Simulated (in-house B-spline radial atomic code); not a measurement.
Orbital energies and mean radii along the 32-electron series, configuration [Ar] 3d10 4s2 4p2. The effective charge is n√(-2ε), a non-relativistic measure. Computed with a radial B-spline atomic code at the basis-set limit: non-relativistic Hartree-Fock, average of the configuration, point nuclei.

For ions that NIST doesn't list, the configuration is carried over from the isoelectronic series.

This level leaves out relativity, spin-orbit splitting included, which matters for heavy ions.

| ion | Z | energy of 2s (Eh) | mean radius of 2s (bohr) | energy of 2p (Eh) | mean radius of 2p (bohr) | energy of 4p (Eh) | mean radius of 4p (bohr) | effective charge of 2s |
| --- | --- | --- | --- | --- | --- | --- | --- | --- |
| Db73+ | 105 | -1055.92 | 0.05975 | -1031.03 | 0.050346 | -200.73 | 0.26712 | 91.91 |
| Sg74+ | 106 | -1078.96 | 0.059162 | -1053.8 | 0.049846 | -205.81 | 0.26403 | 92.907 |
| Bh75+ | 107 | -1102.24 | 0.058586 | -1076.82 | 0.049355 | -210.94 | 0.26101 | 93.904 |
| Hs76+ | 108 | -1125.78 | 0.058021 | -1100.09 | 0.048874 | -216.14 | 0.25806 | 94.901 |
| Mt77+ | 109 | ? | ? | ? | ? | ? | ? | ? |
| Ds78+ | 110 | ? | ? | ? | ? | ? | ? | ? |
| Rg79+ | 111 | -1197.89 | 0.056389 | -1171.41 | 0.047484 | -232.11 | 0.24961 | 97.893 |
| Cn80+ | 112 | -1222.42 | 0.055866 | -1195.68 | 0.047039 | -237.56 | 0.24691 | 98.891 |
| Fl82+ | 114 | -1272.25 | 0.054847 | -1244.97 | 0.046172 | -248.64 | 0.24169 | 100.89 |
| Mc83+ | 115 | -1297.53 | 0.054351 | -1269.99 | 0.04575 | -254.28 | 0.23917 | 101.88 |
| Lv84+ | 116 | -1323.07 | 0.053864 | -1295.26 | 0.045336 | -259.98 | 0.23669 | 102.88 |
| Ts85+ | 117 | ? | ? | ? | ? | ? | ? | ? |
| Og86+ | 118 | -1374.89 | 0.052916 | -1346.56 | 0.04453 | -271.56 | 0.23189 | 104.88 |

**Question.** Fill in the row of Mt77+.

**Answer.** energy of 2s (Eh): -1149.57; mean radius of 2s (bohr): 0.057467; energy of 2p (Eh): -1123.61; mean radius of 2p (bohr): 0.048402; energy of 4p (Eh): -221.4; mean radius of 4p (bohr): 0.25518; effective charge of 2s: 95.899.

**Question.** Fill in the row of Ds78+.

**Answer.** energy of 2s (Eh): -1173.6; mean radius of 2s (bohr): 0.056923; energy of 2p (Eh): -1147.38; mean radius of 2p (bohr): 0.047939; energy of 4p (Eh): -226.72; mean radius of 4p (bohr): 0.25237; effective charge of 2s: 96.896.

**Question.** Fill in the row of Ts85+.

**Answer.** energy of 2s (Eh): -1348.86; mean radius of 2s (bohr): 0.053386; energy of 2p (Eh): -1320.78; mean radius of 2p (bohr): 0.04493; energy of 4p (Eh): -265.74; mean radius of 4p (bohr): 0.23427; effective charge of 2s: 103.88.

**Question.** How does the screening of 2s change?

**Answer.** Z less the effective charge goes from 13.09 at Z = 105 to 13.12 at Z = 118.

Run times: 13 timed runs behind this needed 0.04 to 0.14 s of wall time each (median 0.06 s), on one thread (processor not recorded).
